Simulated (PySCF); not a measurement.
Species: AlMe2(sacsac), C7H13AlS2.
Geometry (PBE0-D3(BJ)/def2-SVP, Å), atoms numbered from 1 in this order:
```
atom  x, y, z in Å
Al1    1.7835   -0.0416    0.2800
C2     1.3949   -0.6417    2.1075
H3     0.3124   -0.6868    2.3115
H4     1.8427    0.0349    2.8556
H5     1.8074   -1.6481    2.2957
C6     3.6067    0.2072   -0.3983
H7     3.6331    0.5384   -1.4488
H8     4.1866   -0.7292   -0.3298
H9     4.1522    0.9580    0.1989
S10    0.5351    1.8728   -0.1690
C11   -1.0822    1.3469   -0.1213
C12   -2.0684    2.4396    0.1777
C13   -1.5992    0.0723   -0.3707
C14   -1.0201   -1.0782   -0.9284
C15   -1.9726   -2.1481   -1.3821
S16    0.6130   -1.4213   -1.2073
H17   -3.0973    2.1550   -0.0815
H18   -2.0296    2.6792    1.2532
H19   -1.7937    3.3602   -0.3584
H20   -2.6884    0.0126   -0.2775
H21   -2.8647   -1.7204   -1.8626
H22   -2.3112   -2.7189   -0.5001
H23   -1.4831   -2.8530   -2.0661
```

Probes without a nucleus sit at each ring's centroid and 1 Å off its mean plane on both sides; NICS is minus the shielding there, NICSzz its component along the normal. Level: GIAO B3LYP/pcSseg-1 (pcSseg-2 on Al) (PySCF, non-relativistic, gas phase) on the PBE0-D3(BJ)/def2-SVP geometry, one conformer.

Ring bond lengths (Å): Al1–S10 2.329, S10–C11 1.701, C11–C13 1.398, C13–C14 1.404, C14–S16 1.692, S16–Al1 2.342.

Problem. Give the NICS values of each ring in ppm.

Solution. 
```csv
ring,type,NICS(0),"NICS(1), two faces","NICS(1)zz, two faces",rms pucker (Å),"centre to ring atoms, mean (Å)"
Al1–S10–C11–C13–C14–S16,6-membered ring with Al and 2 S,-0.5,-1.6 / -3.2,-0.2 / 0.6,0.31,1.74
```

Problem. What can be read from them?

Solution. 
- Al1–S10–C11–C13–C14–S16: mean NICS(1)zz 0.2 ppm, near zero. Al1 has four or more neighbours, and the NICS criterion for π rings isn't applied.

Problem. List the ring angles.

Solution. 
- Al1–S10–C11–C13–C14–S16: Al1 95.4°, S10 104.5°, C11 128.9°, C13 131.7°, C14 129.0°, S16 105.0°; sum 694.6° against 720° for a flat convex ring.

Problem. How do the values depend on the level or the medium?

Solution. 
```csv
level,"NICS(0), Al1–S10–C11–C13–C14–S16","mean NICS(1)zz, Al1–S10–C11–C13–C14–S16"
"B3LYP/pcSseg-1 (pcSseg-2 on Al), gas",-0.5,0.2
"PBE/pcSseg-1 (pcSseg-2 on Al), gas",-0.6,0.1
"PBE0/pcSseg-1 (pcSseg-2 on Al), gas",-0.6,0.2
```

The geometry is the same throughout.

Wall-clock times with 23 atoms in the input: B3LYP/pcSseg-1 Al:pcSseg-2 NMR shielding, 22 s; PBE/pcSseg-1 Al:pcSseg-2 NMR shielding, 32 s; PBE0/pcSseg-1 Al:pcSseg-2 NMR shielding, 36 s. They ran on 2 threads of AMD EPYC 9R45. The times give a sense of scale, and aren't a controlled comparison. The hosts were shared with other jobs.
